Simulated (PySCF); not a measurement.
# Vertical excitation energies

C5H9FOSi.
Z-matrix (Å and degrees, GFN2-xTB geometry), rows numbered from 1:
```
C 
C   1  1.5271
Si  2  1.8995  1  113.20
C   3  1.9317  2  106.58  1   -65.29
O   4  1.2168  3  120.01  2    -2.86
C   4  1.4779  3  121.20  2   177.18
C   6  1.3248  4  126.27  3     2.64
F   7  1.3362  6  123.49  4    -0.13
H   1  1.0889  2  110.73  3  -179.62
H   1  1.0883  2  110.88  3   -59.52
H   1  1.0870  2  110.26  3    60.70
H   2  1.0916  1  108.60  3  -121.89
H   2  1.0917  1  109.22  3   122.34
H   3  1.4653  2  111.45  1    51.89
H   3  1.4651  2  111.43  1   177.61
H   6  1.0814  4  115.70  3  -177.97
H   7  1.0824  6  125.15  4   179.68
```

Computed with TDDFT PBE0/def2-SVPD, vertical, gas phase, core orbitals frozen in the response (PySCF 2.14.0, density-fitted response routines).

Question: List the vertical singlet excitations with oscillator strengths and describe the spectrum.

Answer: 

```json
{"state": "S1", "E (eV)": "3.00", "E (hartree)": "0.1102", "f": "0.0009", "main configurations (H = HOMO, L = LUMO)": "H→L (98%)"}
{"state": "S2", "E (eV)": "5.34", "E (hartree)": "0.1963", "f": "0.0009", "main configurations (H = HOMO, L = LUMO)": "H-2→L (96%)"}
{"state": "S3", "E (eV)": "5.84", "E (hartree)": "0.2145", "f": "0.251", "main configurations (H = HOMO, L = LUMO)": "H-1→L (88%)"}
{"state": "S4", "E (eV)": "6.19", "E (hartree)": "0.2276", "f": "0.0005", "main configurations (H = HOMO, L = LUMO)": "H→L+3 (65%), H→L+2 (26%)"}
{"state": "S5", "E (eV)": "6.46", "E (hartree)": "0.2374", "f": "0.0094", "main configurations (H = HOMO, L = LUMO)": "H-3→L (77%), H→L+2 (9%)"}
{"state": "S6", "E (eV)": "6.50", "E (hartree)": "0.2389", "f": "0.024", "main configurations (H = HOMO, L = LUMO)": "H→L+1 (73%), H→L+4 (9%)"}
{"state": "S7", "E (eV)": "6.66", "E (hartree)": "0.2449", "f": "0.0030", "main configurations (H = HOMO, L = LUMO)": "H→L+2 (51%), H→L+3 (18%), H-3→L (10%)"}
{"state": "S8", "E (eV)": "6.70", "E (hartree)": "0.2462", "f": "0.0012", "main configurations (H = HOMO, L = LUMO)": "H-4→L (83%), H→L+2 (10%)"}
```

Triplets, Tamm–Dancoff:

| state | E (eV) | λ (nm) | main configurations (H = HOMO, L = LUMO) |
| --- | --- | --- | --- |
| T1 | 2.40 | 516.3 | H→L (96%) |
| T2 | 3.62 | 342.9 | H-1→L (91%) |
| T3 | 5.28 | 234.7 | H-2→L (95%) |

The lowest singlet comes at 413 nm (289 kJ/mol) in the visible; it is very weak; its leading configuration is HOMO→LUMO (98%). The most intense listed level is S3 at 5.84 eV (212 nm, f = 0.251), 2.84 eV above S1. Löwdin shares by element: HOMO oxygen 52%, carbon 26% or more, silicon 12%; LUMO carbon 59% or more, oxygen 26% (atoms not listed hold the other 15%). Of the 8 states listed, 2 reach f = 0.01 and 1 stays under 0.0005. The oscillator strengths of these states sum to 0.291; summed over the whole spectrum of an exact calculation they would give the number of electrons, 70 (Thomas–Reiche–Kuhn). Weighted by f, the mean energy of these states is 5.91 eV. S1 lies in the visible range (380 to 750 nm), at 413 nm, f = 0.0009; light of that wavelength is violet, and its complementary colour is yellow-green; a Tamm–Dancoff triplet lies at 516 nm, without intensity as long as spin–orbit coupling is left out. Only the lowest 8 singlets were computed, as vertical energies without vibronic structure.

One conformer stands for the species.

Run time: the TDDFT PBE0/def2-SVPD run behind this (17 atoms in its input) took 2 min (wall time) on one thread of Intel Xeon at 2.5 GHz, with a peak memory of 0.97 GiB. The host was shared with other jobs, which can slow a run.
